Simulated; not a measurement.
Species: C₃H₇N, charge 0, multiplicity 1. SMILES: NC1CC1
Structure (B3LYP-D3(BJ)/def2-TZVP minimum search):
```xyz
11

C     -0.8497    -0.8470     0.0764
C     -1.0015     0.6153    -0.2526
C      0.2265     0.1266     0.4582
N      1.4480     0.0820    -0.3035
H     -0.6250    -1.5170    -0.7419
H     -1.4652    -1.2665     0.8604
H     -1.7210     1.1983     0.3059
H     -0.8762     0.9048    -1.2868
H      0.2917     0.3716     1.5171
H      1.9213     0.9779    -0.2898
H      2.0862    -0.6120     0.0679
```

Wanted: vertical triplet-singlet gap, E(triplet) - E(singlet), in eV. Conventions: non-relativistic; spin-orbit terms left out; UHF or UKS for open shells; each state is the SCF solution reached for its charge and spin; dispersion terms only where a functional's name holds one. First-principles rows: single points at B3LYP-D3(BJ) geometries. Levels can end on unlike triplets.

```csv
species,coefficient,"E at B3LYP/STO-3G, Eh","E at PBE0/def2-TZVPD, Eh"
"charge 0, triplet",+1,-170.70130,-172.88875
"charge 0, singlet",-1,-171.07467,-173.10499
```

 1 Eh = 27.2114 eV.

Question: Work the quantity out at each level.

Answer: 
- B3LYP/STO-3G: the sum of coefficient times E is 0.37337 Eh, or 10.160 eV. Result: 10.16 eV.
- PBE0/def2-TZVPD: the sum of coefficient times E is 0.21624 Eh, or 5.884 eV. Result: 5.88 eV.
